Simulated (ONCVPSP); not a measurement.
# How hard is this berkelium (Bk) ONCV potential?

Bk, optimised norm-conserving Vanderbilt (ONCV), made with ONCVPSP 4.0.1 (PBE, scalar-relativistic). Core [Xe] 4f14 5d10, reference 5f8 6s2 6p6 6d1 7s2. Waves: 6s+7s: rc 2.20 bohr, ncon 3, nbas 6, qcut 5.6 1/bohr, 2 projectors; 6p: rc 2.60 bohr, ncon 3, nbas 6, qcut 4.2 1/bohr, 2 projectors, debl 0.7 Ha; 6d: rc 3.55 bohr, ncon 4, nbas 8, qcut 3.5 1/bohr, 3 projectors, debl 2.4 Ha; 5f: rc 1.20 bohr, ncon 4, nbas 9, qcut 12.2 1/bohr, local. Local part: the f channel. Core correction: Teter function, fcfact 4.5, rcfact 1.65.

In the p channel the program set the typed energies aside and used -0.975, 0.250 Ha.

Question: For each optimised wave give the share of its norm inside rc, the residual kinetic energy above qcut (Ha) and the cutoffs (Ha) for errors of 10, 1, 0.1 and 0.01 mHa per electron.

Answer:

```json
{"wave": "6s", "norm inside rc": "0.969", "residual KE": "4.0e-06", "10 mHa": "7.7", "1 mHa": "10.6", "0.1 mHa": "12.8", "0.01 mHa": "14.6"}
{"wave": "7s", "norm inside rc": "0.081", "residual KE": "2.3e-06", "10 mHa": "5.6", "1 mHa": "10.1", "0.1 mHa": "12.6", "0.01 mHa": "14.4"}
{"wave": "6p", "norm inside rc": "0.940", "residual KE": "2.0e-06", "10 mHa": "4.7", "1 mHa": "6.2", "0.1 mHa": "7.2", "0.01 mHa": "8.3"}
{"wave": "p projector 2", "norm inside rc": "0.175", "residual KE": "2.3e-05", "10 mHa": "4.2", "1 mHa": "5.7", "0.1 mHa": "7.2", "0.01 mHa": "17.4"}
{"wave": "6d", "norm inside rc": "0.676", "residual KE": "3.4e-05", "10 mHa": "3.5", "1 mHa": "4.7", "0.1 mHa": "5.7", "0.01 mHa": "11.2"}
{"wave": "d projector 2", "norm inside rc": "0.165", "residual KE": "2.4e-03", "10 mHa": "5.2", "1 mHa": "8.0", "0.1 mHa": "21.4", "0.01 mHa": "25.4"}
{"wave": "d projector 3", "norm inside rc": "0.185", "residual KE": "2.6e-01", "10 mHa": "7.6", "1 mHa": "12.2", "0.1 mHa": "25.8", "0.01 mHa": "29.5"}
{"wave": "5f", "norm inside rc": "0.601", "residual KE": "5.6e-05", "10 mHa": "54.3", "1 mHa": "64.1", "0.1 mHa": "71.9", "0.01 mHa": "185.8"}
```

The occupied waves need 64 Ha and 72 Ha for 1 and 0.1 mHa. Note: ghosts flagged at negative energy: s at -273.2 eV, p at -83.9 eV; GHOST(+) flagged for d at 166.7 eV, d at 392.2 eV. A true bound ghost makes a file unfit for plane-wave use.

Time and hardware: the ONCVPSP run behind this took 8.5 s on one thread (processor not recorded).
